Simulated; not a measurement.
Q: All-electron atom: Fm III in [Rn] 5f11.5 6d0.5 (fractional occupations, a model configuration). Calculated with a radial shooting solver on a logarithmic mesh with Libxc functionals: Dirac Kohn-Sham, PBEsol, spin-unpolarised, spherical densities, finite nucleus; open shells fill j = l - 1/2 first; Fermi nuclear charge, rms radius 5.89 fm (estimated from 0.836 A^(1/3) + 0.57 fm). Some entries of the table are withheld. Estimate them.

orbital,occ.,eigenvalue (hartree),<r^2> (bohr^2)
1s1/2,2,-5222.443,0.0002053
2s1/2,2,-1008.204,0.002979
2p1/2,2,-976.6960,(1)
2p3/2,4,-761.9640,(2)
3s1/2,2,-261.4921,0.01935
3p1/2,2,-246.7114,0.01719
3p3/2,4,-196.1673,0.02321
3d3/2,4,-172.8252,0.01723
3d5/2,6,-163.1094,0.01880
4s1/2,2,-70.11802,0.08823
4p1/2,2,-63.21101,0.08693
4p3/2,4,-49.48698,0.1126
4d3/2,4,-38.55699,0.1096
4d5/2,6,-36.11987,0.1174
4f5/2,6,-21.71165,0.1062
4f7/2,8,-21.03468,0.1098
5s1/2,2,-16.55392,0.3603
5p1/2,2,(3),0.3834
5p3/2,4,(4),0.4977
5d3/2,4,(5),(6)
5d5/2,6,(7),(8)
6s1/2,2,-2.79459,1.750
6p1/2,2,-1.93890,2.175
6p3/2,4,-1.38556,3.104
5f5/2,6,-0.83238,(9)
5f7/2,5.5,-0.75833,(10)
6d3/2,0.5,-0.52319,7.262
6d5/2,0,-0.49121,8.090

A: 
(1) 2p1/2 <r^2> (bohr^2): 0.002005
(2) 2p3/2 <r^2> (bohr^2): 0.003160
(3) 5p1/2 eigenvalue (hartree): -13.69112
(4) 5p3/2 eigenvalue (hartree): -10.12876
(5) 5d3/2 eigenvalue (hartree): -5.93208
(6) 5d3/2 <r^2> (bohr^2): 0.6016
(7) 5d5/2 eigenvalue (hartree): -5.40501
(8) 5d5/2 <r^2> (bohr^2): 0.6487
(9) 5f5/2 <r^2> (bohr^2): 1.416
(10) 5f7/2 <r^2> (bohr^2): 1.528

Run time: the calculation behind this took 0.21 s on one thread (processor not recorded).
